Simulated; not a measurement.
Q: Charge is removed step by step from the 7s1/2 level of neutral tennessine, starting from [Rn] 5f14 6d10 7s2 7p5. Code: a radial shooting solver on a logarithmic mesh with Libxc functionals. Model: Dirac Kohn-Sham, PBE, spin-unpolarised, spherical densities, finite nucleus; open shells are shared between the two j in proportion to 2j + 1; Fermi nuclear charge, rms radius 6.13 fm (estimated from 0.836 A^(1/3) + 0.57 fm). At the starting occupation the eigenvalue is -23.936 eV. Estimate the energy to remove one whole electron from this level, the eigenvalue at the end, and how far E(n) bends from a straight line.

A: Delta-SCF 28.559 eV; final eigenvalue -33.381 eV; the deviation from the straight line is -1.183 eV at 0.5 electron removed, the largest on the grid computed. Slater's transition state (half an electron removed) gives 28.509 eV. Integrating minus the eigenvalue over the occupation (Janak's theorem) gives 28.559 eV. The mean slope of the eigenvalue, de/dn, is 9.45 eV per electron.

Run times: 5 timed runs behind this needed 0.21 to 0.23 s of wall time each (median 0.22 s), on one thread (processor not recorded).
